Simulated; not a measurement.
Input (B97M-V/def2-TZVPD):

Input:
```yaml
crystal:
  periodic: [false, false, false]
  atoms:
    - {symbol: Ge, position_ang: [-0.00000000, -0.00000000, -1.50938001]}
    - {symbol: I, position_ang: [0.00000000, 0.00000000, 0.91132378]}
basis:
  gaussian:
    orbitals: def2-TZVPD
hamiltonian:
  xc: {name: B97M-V}
total_charge: 1
output: {forces: true}
```

End of the output:

```
integrals: 0.05 GiB planned
787 factors; their error is unknown
mean field: 0.37 GiB planned
mean field evaluation 1: about -64598.1453 eV, gradient 3.0e1 eV
mean field evaluation 2: about -64546.4819 eV, gradient 1.1e2 eV
mean field evaluation 4: about -64600.9471 eV, gradient 8.1e0 eV
mean field evaluation 8: about -64601.0689 eV, gradient 1.1e-1 eV
mean field evaluation 16: about -64601.0689 eV, gradient 1.7e-5 eV
mean field -64601.06889064 eV, -2374.0454935538 hartree, gradient 1.7e-5 eV, S^2 0.000000; 0 other end points of the search recorded, 0 dependent functions left out
the calculation of the forces begins
reference -64601.06893141 eV, -2374.0454950520 hartree; 28, 28 occupied and 85, 85 virtual orbitals, 787 factors
Total energy: -64601.06893141 eV, -2374.0454950520 hartree
Atom 0 at    -0.000000    -0.000000    -1.509380 Å, force    -0.000000    -0.000000     0.227400 eV/Å
Atom 1 at     0.000000     0.000000     0.911324 Å, force     0.000000    -0.000000    -0.227400 eV/Å
Dipole moment:    -0.000000     0.000000    -0.688305 e Å
```
